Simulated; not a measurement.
The numbers below are computed, except where a source is named.
Isoelectronic series with 20 electrons, all held in the configuration [Ar] 4s2, which need not be the ground one along the series. Level of theory: scalar-relativistic Kohn-Sham, PBE, spin-unpolarised, spherical densities, finite nucleus; Fermi nuclear charge, rms radius of each element as measured or else 0.836 A^(1/3) + 0.57 fm (a radial shooting solver on a logarithmic mesh with Libxc functionals). Total energies (hartree) and mean radii <r> (bohr):

Ca: E (hartree) -680.32405; 4s 4.020; 3p 1.271
Ni8+: E (hartree) -1493.17988; 4s 1.492; 3p 0.6796
Kr16+: E (hartree) -2642.74771; 4s 0.9696; 3p 0.4680
Ru24+: E (hartree) -4139.72759; 4s 0.7204; 3p 0.3569
Te32+: E (hartree) -5999.24707; 4s 0.5718; 3p 0.2878
Nd40+: E (hartree) -8241.3440; 4s 0.4721; 3p 0.2405
Er48+: E (hartree) -10892.0550; 4s 0.4002; 3p 0.2060
Os56+: E (hartree) -13985.4908; 4s 0.3454; 3p 0.1796
Po64+: E (hartree) -17566.4071; 4s 0.3019; 3p 0.1587
U72+: E (hartree) -21694.1353; 4s 0.2664; 3p 0.1417
Fm80+: E (hartree) -26452.6625; 4s 0.2364; 3p 0.1275

Time and hardware: 11 timed runs behind this took 0.09 to 0.1 s of wall time each (median 0.1 s), on one thread (processor not recorded).
